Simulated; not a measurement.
Np57+, configuration [Kr].

All-electron calculation, non-relativistic Kohn-Sham, TPSS, spin-polarised, spherical densities, point nucleus; meta-GGA in the generalised Kohn-Sham scheme; relativity is left out, which matters for an element this heavy. Program: a radial shooting solver on a logarithmic mesh with Libxc functionals.

Energy parts (eV):
part                       energy
total                  -647052.49
kinetic                 646996.40
electron-nucleus      -1402698.27
Hartree                 117153.66
exchange-correlation     -8504.29

Orbitals (lengths in bohr, moments of r in powers of bohr; r(max) is where P^2 peaks):
orbital  occ.  eigenvalue (eV)       <r^4>      <r^2>   r(max)
1s          2        -105991.7   3.136e-07  0.0003530  0.01080
2s          2        -21044.85  0.00004862   0.005399  0.05834
2p          6        -20474.78  0.00003012   0.003964  0.04516
3s          2        -7541.705    0.001431    0.03128   0.1561
3p          6        -7274.215    0.001230    0.02844   0.1461
3d         10        -6788.103   0.0007677    0.02136   0.1137
4s          2        -3733.425     0.01814     0.1151   0.3189
4p          6        -3610.482     0.01750     0.1122   0.3131

The highest occupied level is 4p at -3610.5 eV. For comparison, the ionisation energy in NIST's Atomic Spectra Database is 3718 eV (theoretical). In exact Kohn-Sham theory the highest level is minus the ionisation energy; the functional's error, spin-orbit coupling or QED terms that a run lacks, the filling of open shells and the uncertainty of a tabulated value can all part the two. Summed over all electrons, <r^2> = 1.385 bohr^2, which gives a Langevin (diamagnetic) susceptibility term of -1.1 x 10^-6 cm^3/mol. Virial ratio -V/T = 2.00009. The density falls to 0.001 e/bohr^3 at r = 0.82 bohr. The electron density at the nucleus is 5.818e+05 e/bohr^3.

Time and hardware: the run behind this took 0.13 s on one thread (processor not recorded).
